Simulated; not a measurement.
The gradient vanishes at this geometry of ClH3Si3.

```xyz
7

Cl     2.9848    -0.7631    -0.2135
Si    -0.1736    -0.8800     1.7427
Si    -1.3688    -0.0802     0.0335
Si     1.1820     0.1002     0.2719
H     -1.2018     1.0832    -0.8869
H     -2.5855    -0.8121    -0.4181
H      1.1630     1.3519    -0.5294
```
Charge 0, spin multiplicity 1.

Minimum or saddle, according to PBE0/def2-TZVP, restricted as run?

Minimum. Harmonic wavenumbers (cm⁻¹): 82, 151, 244, 354, 398, 446 (the lowest ones). Another start of this set ends 0.96 kcal/mol lower at this level (Cl[SiH]1[SiH]=[SiH]1; Cs).
